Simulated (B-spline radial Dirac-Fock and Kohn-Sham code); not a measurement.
**The Th atom: differential elastic cross section for electrons at 2.11 keV**

These are calculated numbers from a B-spline atomic structure program; the model is relativistic (Dirac) partial waves in the static field of the Dirac-Fock atom with Furness-McCarthy exchange, without polarisation or absorption potentials.

Input of the calculation (task.json; shells as n, l, electrons):

```json
{"items": [{
  "Z": 90,
  "q": 0,
  "cfg": [[1, 0, 2], [2, 0, 2], [2, 1, 6], [3, 0, 2], [3, 1, 6], [3, 2, 10], [4, 0, 2], [4, 1, 6], [4, 2, 10], [4, 3, 14], [5, 0, 2], [5, 1, 6], [5, 2, 10], [6, 0, 2], [6, 1, 6], [6, 2, 2], [7, 0, 2]],
  "A": 232,
  "rrms": 5.7848,
  "do": "elastic",
  "energies": [[2110.0, 0]],
  "theta": [5, 10, 15, 20, 25, 30, 35, 40, 45, 50, 55, 60, 65, 70, 75, 80, 85, 90, 95, 100, 105, 110, 115, 120, 125, 130, 135, 140, 145, 150, 155, 160, 165, 170, 175]
}]}
```

Run with: `python xray2_run.py task.json out`

| θ (°) | dσ/dΩ (a₀²/sr) | Sherman function |
| --- | --- | --- |
| 5 | 95.0 | 0.000 |
| 10 | 14.2 | 0.001 |
| 15 | 4.36 | 0.005 |
| 20 | 1.92 | 0.009 |
| 25 | 1.03 | 0.004 |
| 30 | 0.621 | -0.014 |
| 35 | 0.400 | -0.039 |
| 40 | 0.277 | -0.055 |
| 45 | 0.207 | -0.044 |
| 50 | 0.166 | -0.001 |
| 55 | 0.138 | 0.059 |
| 60 | 0.117 | 0.117 |
| 65 | 0.0958 | 0.157 |
| 70 | 0.0750 | 0.164 |
| 75 | 0.0552 | 0.121 |
| 80 | 0.0393 | -0.005 |
| 85 | 0.0306 | -0.212 |
| 90 | 0.0315 | -0.340 |
| 95 | 0.0418 | -0.286 |
| 100 | 0.0586 | -0.173 |
| 105 | 0.0764 | -0.076 |
| 110 | 0.0885 | -0.002 |
| 115 | 0.0894 | 0.060 |
| 120 | 0.0765 | 0.122 |
| 125 | 0.0522 | 0.203 |
| 130 | 0.0243 | 0.359 |
| 135 | 0.00433 | 0.869 |
| 140 | 0.00552 | -0.624 |
| 145 | 0.0389 | -0.298 |
| 150 | 0.110 | -0.174 |
| 155 | 0.216 | -0.113 |
| 160 | 0.345 | -0.077 |
| 165 | 0.480 | -0.051 |
| 170 | 0.598 | -0.032 |
| 175 | 0.678 | -0.015 |

The total elastic cross section is 11.6 a₀², the first transport cross section 1.37 a₀² and the second, weighted with (3/2) sin²θ, 1.35 a₀². The mean deflection is ⟨1 − cos θ⟩ = 0.118, and 5.1 % of the collisions scatter beyond 90°.

On this grid of angles the cross section has minima near 85°, 135°.
